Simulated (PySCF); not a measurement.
**Substituent effects on chemical shifts**

Parent skeleton `[CH3:1][O:2][SiH2:3][O:4][CH3:5]`; one hydrogen on atom 1 is replaced by X. Hydrogens on one atom are averaged.

Theoretical values (PySCF 2.14): NMR shieldings at PBE0/pcSseg-1/GIAO, structure optimised with PBE0-D3(BJ)/def2-SVP. In vacuum, one averaged value for each set of equivalent atoms, single conformer, no relativistic terms.

Scale: 13C and 29Si and 1H vs TMS; H2O for 17O (reference shieldings calculated alike).

Parent (X = H): C1 53.2, O2 35.4, Si3 -22.7, O4 35.4, C5 53.2, H(C1) 3.66, H(Si3) 4.54, H(C5) 3.66 ppm. Effects are Δδ = δ(X) − δ(H), positive for deshielding.

(1) Give Δδ (ppm) for X = OGeH3, CH2CN, tBu, CH2OH.

(2) Which position responds most, and to which substituents?

Answers

(1) 
| X | SMILES | C1 | O2 | Si3 | O4 | C5 | H(C1) | H(Si3) | H(C5) |
| --- | --- | --- | --- | --- | --- | --- | --- | --- | --- |
| OGeH3 | CO[SiH2]OC[O][GeH3] | +37.0 | +73.5 | -5.4 | -4.1 | -0.1 | +1.54 | +0.15 | +0.00 |
| CH2CN | CO[SiH2]OCCC#N | +10.0 | +40.7 | -0.6 | +9.0 | +3.0 | +0.20 | +0.10 | +0.15 |
| tBu | CO[SiH2]OCC(C)(C)C | +26.8 | +33.2 | +0.7 | +15.8 | +0.1 | -0.22 | +0.06 | +0.04 |
| CH2OH | CO[SiH2]OCCO | +19.6 | +24.3 | +0.7 | -7.7 | -2.5 | +0.15 | +0.18 | -0.08 |

(2) O2: from +24.3 ppm with CH2OH to +73.5 ppm with OGeH3.

Experimental scales use liquid or dissolved standards, which lie at an offset from isolated H2O (liquid H2O: subtract about 36 ppm).

Time and hardware: 5 timed runs behind this (PBE0/pcSseg-1 NMR shielding; inputs of 13 to 25 atoms) took 21 s to 1.8 min of wall time each (median 24 s), on one thread of various Arm Neoverse and Intel Xeon processors. The hosts were shared, so the times are rough.
